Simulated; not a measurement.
The numbers below are computed, except where a source is named.
Species: Db XIII. Configuration: [Rn] 5f7.

Level of theory: scalar-relativistic Kohn-Sham, PBE, spin-polarised, spherical densities, point nucleus; open shells are filled with parallel spins first (spin-orbit coupling, left out, can overturn this in heavy ions) (a radial shooting solver on a logarithmic mesh with Libxc functionals).

Energy parts (Ry):
part                        energy
total                  -78951.2233
kinetic                100379.2426
electron-nucleus      -205188.2778
Hartree                 27046.9960
exchange-correlation    -1189.1842

Orbitals (lengths in bohr, moments of r in powers of bohr; r(90%) holds 90 % of the orbital's charge):
| orbital | occ. | eigenvalue (Ry) | r(90%) |
|---|---|---|---|
| 1s down | 1 | -11951.81 | 0.0208 |
| 1s up | 1 | -11951.81 | 0.0208 |
| 2s up | 1 | -2372.973 | 0.0728 |
| 2s down | 1 | -2372.968 | 0.0728 |
| 2p up | 3 | -1854.934 | 0.0743 |
| 2p down | 3 | -1854.928 | 0.0743 |
| 3s up | 1 | -636.7320 | 0.177 |
| 3s down | 1 | -636.6058 | 0.177 |
| 3p up | 3 | -497.2621 | 0.192 |
| 3p down | 3 | -497.1236 | 0.192 |
| 3d up | 5 | -402.4127 | 0.181 |
| 3d down | 5 | -402.3016 | 0.181 |
| 4s up | 1 | -187.3391 | 0.366 |
| 4s down | 1 | -187.2596 | 0.366 |
| 4p up | 3 | -142.1129 | 0.408 |
| 4p down | 3 | -142.0484 | 0.408 |
| 4d up | 5 | -105.9571 | 0.431 |
| 4d down | 5 | -105.8828 | 0.430 |
| 4f up | 7 | -70.67998 | 0.427 |
| 4f down | 7 | -70.55963 | 0.427 |
| 5s up | 1 | -58.01031 | 0.719 |
| 5s down | 1 | -57.65089 | 0.717 |
| 5p up | 3 | -43.13968 | 0.823 |
| 5p down | 3 | -42.69595 | 0.822 |
| 5d up | 5 | -30.14979 | 0.939 |
| 5d down | 5 | -29.67112 | 0.940 |
| 6s up | 1 | -21.13583 | 1.40 |
| 6s down | 1 | -20.80540 | 1.41 |
| 5f up | 7 | -17.83390 | 1.15 |
| 5f down | 0 | -17.37137 | 1.16 |
| 6p up | 3 | -16.51443 | 1.63 |
| 6p down | 3 | -16.28862 | 1.65 |

The highest occupied level is 6p down at -221.62 eV. The configuration is held as typed, so some empty levels lie below it. The density falls to 0.001 e/bohr^3 at r = 2.42 bohr. For comparison, the ionisation energy in NIST's Atomic Spectra Database is 254 eV (theoretical). In exact Kohn-Sham theory the highest level is minus the ionisation energy, but local and semilocal functionals leave it too shallow, through self-interaction and a potential that decays too fast; potentials with the right tail come closer. Summed over all electrons, <r^2> = 27.23 bohr^2, which gives a Langevin (diamagnetic) susceptibility term of -21.6 x 10^-6 cm^3/mol. Spin moment in Bohr magnetons: 7.

Cost: the run behind this took 0.34 s (wall time) on one thread (processor not recorded).
